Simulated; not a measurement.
Isoelectronic series with 57 electrons, each ion in its NIST ground configuration. Calculated with a radial shooting solver on a logarithmic mesh with Libxc functionals: Dirac Kohn-Sham, PBE, spin-unpolarised, spherical densities, finite nucleus; open shells are shared between the two j in proportion to 2j + 1; Fermi nuclear charge, rms radius of each element as measured or else 0.836 A^(1/3) + 0.57 fm. Total energies (hartree) and orbital eigenvalues (eV) (* marks an orbital that is empty in some or all of the ions):

ion     configuration  E (hartree)     5p3/2*     5p1/2*     5s1/2*      4f7/2      4f5/2      4d5/2      4d3/2
W17+   [Kr] 4d10 4f11  -16057.4431  -349.0524  -367.1945  -403.4183  -402.9453  -405.7320  -609.1603  -622.4492
Re18+  [Kr] 4d10 4f11  -16593.3725  -380.6743  -400.8044  -438.7225  -445.9833  -449.0882  -659.3442  -673.7460
Os19+  [Kr] 4d10 4f11  -17139.8917  -413.5067  -435.7747  -475.4014  -490.8774  -494.3237  -711.3857  -726.9714
Ir20+  [Kr] 4d10 4f11  -17697.1970  -447.5440  -472.1074  -513.4590  -537.6084  -541.4206  -765.2678  -782.1112
Pt21+  [Kr] 4d10 4f11  -18265.3208  -482.7817  -509.8062  -552.8970  -586.1602  -590.3638  -820.9767  -839.1544
Au22+  [Kr] 4d10 4f11  -18844.4335  -519.2164  -548.8762  -593.7218  -636.5186  -641.1401  -878.5007  -898.0922
Hg23+  [Kr] 4d10 4f11  -19434.6224  -556.8454  -589.3238  -635.9388  -688.6713  -693.7384  -937.8298  -958.9175
Tl24+  [Kr] 4d10 4f11  -20036.0652  -595.6667  -631.1562  -679.5568  -742.6074  -748.1490  -998.9555  -1021.625
Pb25+  [Kr] 4d10 4f11  -20648.8544  -635.6788  -674.3820  -724.5832  -798.3174  -804.3635  -1061.871  -1086.211
Bi26+  [Kr] 4d10 4f11  -21273.1634  -676.8806  -719.0106  -771.0287  -855.7928  -862.3744  -1126.569  -1152.672
Po27+  [Kr] 4d10 4f11  -21909.0886  -719.2718  -765.0523  -818.9019  -915.0261  -922.1757  -1193.046  -1221.006
At28+  [Kr] 4d10 4f11  -22556.9711  -762.8519  -812.5187  -868.2208  -976.0100  -983.7611  -1261.296  -1291.212
Rn29+  [Kr] 4d10 4f11  -23216.4121  -807.6218  -861.4208  -918.9781  -1038.740  -1047.127  -1331.317  -1363.291
Fr30+  [Kr] 4d10 4f11  -23888.3498  -853.5808  -911.7732  -971.2139  -1103.208  -1112.268  -1403.103  -1437.240
Ra31+  [Kr] 4d10 4f11  -24572.5549  -900.7302  -963.5892  -1024.928  -1169.410  -1179.180  -1476.652  -1513.062
Ac32+  [Kr] 4d10 4f11  -25269.5285  -949.0705  -1016.884  -1080.148  -1237.342  -1247.860  -1551.962  -1590.757
Th33+  [Kr] 4d10 4f11  -25978.6439  -998.6039  -1071.672  -1136.857  -1307.000  -1318.307  -1629.032  -1670.330
Pa34+  [Kr] 4d10 4f11  -26701.4143  -1049.330  -1127.973  -1195.123  -1378.378  -1390.515  -1707.857  -1751.777
U35+   [Kr] 4d10 4f11  -27436.3091  -1101.253  -1185.800  -1254.896  -1451.476  -1464.486  -1788.441  -1835.107
Np36+  [Kr] 4d10 4f11  -28185.7611  -1154.371  -1245.179  -1316.283  -1526.286  -1540.213  -1870.775  -1920.316
Pu37+  [Kr] 4d10 4f11  -28947.4918  -1208.689  -1306.120  -1379.199  -1602.810  -1617.700  -1954.866  -2007.415
Am38+  [Kr] 4d10 4f11  -29723.7471  -1264.207  -1368.652  -1443.750  -1681.042  -1696.941  -2040.708  -2096.400
Cm39+  [Kr] 4d10 4f11  -30514.7415  -1320.927  -1432.798  -1509.957  -1760.977  -1777.934  -2128.298  -2187.274

4f7/2 drops below 5s1/2 between W17+ and Re18+.

Run times: 23 timed runs behind this needed 0.16 to 0.17 s of wall time each (median 0.16 s), on one thread (processor not recorded).
